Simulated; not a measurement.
P3+, configuration [He] 2s2 2p4 3s2 3d2 (not the ground configuration).

Method: non-relativistic Kohn-Sham, LDA (Slater exchange, Perdew-Wang correlation), spin-unpolarised, spherical densities, point nucleus; computed with a radial shooting solver on a logarithmic mesh with Libxc functionals.

Energy parts (eV):
| part | energy |
|---|---|
| total | -8866.155 |
| kinetic | 8848.661 |
| electron-nucleus | -20333.652 |
| Hartree | 3129.487 |
| exchange-correlation | -510.652 |

Orbitals (lengths in bohr, moments of r in powers of bohr; <r^-3> diverges for s and p1/2; r(90%) holds 90 % of the orbital's charge):
orbital  occ.  eigenvalue (eV)     <r>    <r^2>  r(90%)  <r^-3>
1s          2        -2185.299  0.1041  0.01458   0.186       -
2s          2        -256.1135  0.4972   0.2927   0.774       -
2p          4        -212.4189  0.4485   0.2489   0.740   72.55
3s          2         -55.5866   1.491    2.541    2.20       -
3d          2         -28.6899   1.728    3.552    2.74  0.8079

The highest occupied level is 3d at -28.690 eV. Summed over all electrons, <r^2> = 13.80 bohr^2, which gives a Langevin (diamagnetic) susceptibility term of -10.9 x 10^-6 cm^3/mol. The electron density at the nucleus is 2204 e/bohr^3. Virial ratio -V/T = 2.00198.

The calculation behind this took 0.07 s of wall time on one thread (processor not recorded).
